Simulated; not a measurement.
The numbers below are computed, except where a source is named.
Os41+, configuration [Ar] 3d9 4s2 4p6 (not the ground configuration).

Code: a radial shooting solver on a logarithmic mesh with Libxc functionals. Model: Dirac Kohn-Sham, LDA (Slater exchange, VWN5 correlation), spin-unpolarised, spherical densities, finite nucleus; open shells fill j = l - 1/2 first; Fermi nuclear charge, rms radius 5.4126 fm.

Energy parts (hartree):
total: -16132.1961
kinetic: 18458.4959
electron-nucleus: -37750.5637
Hartree: 3412.0190
exchange-correlation: -252.1474

Orbitals (lengths in bohr, moments of r in powers of bohr; r(max) is where P^2 peaks):
orbital  occ.  eigenvalue (hartree)   r(max)       <r^4>
1s1/2       2             -2780.412  0.01104   5.140e-07
2s1/2       2             -544.2192  0.06363  0.00007553
2p1/2       2             -524.5486  0.04710  0.00004519
2p3/2       4             -468.2645  0.05414  0.00006723
3s1/2       2             -178.9331   0.1776    0.002581
3p1/2       2             -170.3694   0.1658    0.002239
3p3/2       4             -157.5706   0.1798    0.002956
3d3/2       4             -143.5771   0.1398    0.001918
3d5/2       5             -140.7617   0.1436    0.002085
4s1/2       2             -82.92607   0.3784     0.03827
4p1/2       2             -79.22184   0.3733     0.03785
4p3/2       4             -75.09851   0.3957     0.04646
4d3/2       0             -69.20056   0.3774     0.04316
4d5/2       0             -68.30405   0.3836     0.04561
5s1/2       0             -47.59762   0.6753      0.3067

The highest occupied level is 4p3/2 at -2043.5 eV. Summed over all electrons, <r^2> = 2.076 bohr^2, which gives a Langevin (diamagnetic) susceptibility term of -1.64 x 10^-6 cm^3/mol. The electron density at the nucleus is 1.672e+06 e/bohr^3. The density falls to 0.001 e/bohr^3 at r = 1.01 bohr.

Run time: the calculation behind this needed 0.08 s of wall time on one thread of Arm Neoverse V2. The host was shared with other jobs, which can slow a run.
